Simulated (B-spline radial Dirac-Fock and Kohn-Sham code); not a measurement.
**Ionisation of each subshell: At⁵²⁺**

System: astatine as At⁵²⁺ in the configuration 1s2 2s2 2p6 3s2 3p6 3d10 4s2 4p3; nuclear rms radius 5.5391 fm (A = 210).

The run's input, task.json:

```json
{"items": [{
  "Z": 85,
  "q": 52,
  "cfg": [[1, 0, 2], [2, 0, 2], [2, 1, 6], [3, 0, 2], [3, 1, 6], [3, 2, 10], [4, 0, 2], [4, 1, 3]],
  "A": 210,
  "rrms": 5.5391,
  "do": ["binding"]
}]}
```

Command: `python xray_run.py task.json out`

Model: ΔSCF Dirac-Fock with Breit, self-energy and vacuum polarisation, finite nucleus, configuration average. Program: an atomic code on a B-spline grid. Correlation energy is missing from these numbers. Energies are counted from the vacuum level. Subshells whose hole state is unreliable or did not converge are left out.

All terms are in eV, carry their sign (relaxation lowers the binding energy) and add up to the binding energy; ⟨r⟩ is the mean radius of the orbital in the initial state.

```
  subshell  −ε (Koopmans)  relaxation    Gaunt  retardation      QED  binding energy  ⟨r⟩ (bohr)
    K (1s)        99251.5      -59.21  -404.72        38.39  -193.71         98632.2       0.015
   L1 (2s)        20460.3      -22.54   -48.43         3.74   -30.61         20362.5       0.063
L3 (2p3/2)        17150.3      -23.09   -53.60        12.04    -3.66         17082.0       0.061
   M1 (3s)         7074.1       -4.51   -10.58         0.90    -7.45               ?       0.162
M3 (3p3/2)         6146.3       -4.34   -11.33         2.65    -1.02          6132.3       0.169
M4 (3d3/2)         5665.4       -5.99    -8.20         0.84     0.52          5652.6       0.146
M5 (3d5/2)         5535.0       -5.51    -5.97         0.91     0.19          5524.7       0.151
   N1 (4s)         3383.6       -0.51    -3.63         0.39    -2.46          3377.4       0.325
 N2,3 (4p)         3115.6       -0.50    -4.42         0.87    -0.29          3111.2       0.342
```

Problem. Which binding energy belongs in the row of M1 (3s)?

Solution. 7052.4 eV, the sum of the terms in that row (to rounding).

For the deepest level, K (1s), the Breit terms make up -0.371 % of the binding energy, QED -0.196 % and orbital relaxation -0.060 %.

Spin-orbit splittings: 3d 128.0 eV.

Going to the tabulated ground configuration of the next ion removes an electron from N2,3 (4p), computed at 3111.2 eV. NIST lists 3042 ± 4 eV as the ionisation energy of this species (theoretical), -69.21 eV from the computed value. Where a p, d or f shell is open in either ion the computed value averages over both j values and all terms, while the table refers to the lowest levels; that difference holds spin-orbit splitting (largest in heavy or highly charged ions), term energies where several electrons share open shells, and correlation, and it can reach 10 % or more.
